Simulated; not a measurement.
Results of a calculation; reference values are marked as such.
All-electron atom: Cm3+ in [Rn] 5f7. Code: a radial shooting solver on a logarithmic mesh with Libxc functionals. Model: scalar-relativistic Kohn-Sham, MS2 meta-GGA, spin-polarised, spherical densities, finite nucleus; open shells are filled with parallel spins first (spin-orbit coupling, left out, can overturn this in heavy ions); meta-GGA in the generalised Kohn-Sham scheme; Fermi nuclear charge, rms radius 5.8153 fm.

Normalised radial functions P(r) = r R(r), r in bohr:

r	6s up	6p down	5f up
0.001676	0.1035	0.0058	0.0000
0.002602	0.1253	0.0115	0.0000
0.00404	0.1397	0.0224	0.0000
0.006273	0.1330	0.0425	0.0000
0.00974	0.0854	0.0761	0.0002
0.01512	-0.0176	0.1232	0.0007
0.02348	-0.1512	0.1649	0.0034
0.03646	-0.2049	0.1454	0.0143
0.05661	-0.0292	-0.0035	0.0523
0.0879	0.2636	-0.2077	0.1573
0.1354	0.1366	-0.1374	0.3484
0.2102	-0.3721	0.2567	0.5034
0.3264	-0.0416	0.1557	0.2824
0.5069	0.5897	-0.4440	-0.3973
0.787	-0.2717	-0.0815	-0.9451
1.222	-1.0537	0.8038	-0.8694
1.897	-0.5700	0.7794	-0.4630
2.946	-0.0911	0.2550	-0.1420
4.574	-0.0032	0.0249	-0.0196

6s up: eigenvalue -81.250 eV, 5 radial nodes at r = 0.0142, 0.0591, 0.152, 0.333, 0.717 bohr, <r> = 1.34 bohr, 90 % of the charge inside 1.90 bohr. 6p down: eigenvalue -48.295 eV, 4 radial nodes at r = 0.0562, 0.159, 0.365, 0.817 bohr, <r> = 1.67 bohr, 90 % of the charge inside 2.39 bohr. 5f up: eigenvalue -32.232 eV, 1 radial node at r = 0.401 bohr, <r> = 1.19 bohr, 90 % of the charge inside 1.88 bohr.

The run behind this took 0.31 s of wall time on one thread (processor not recorded).
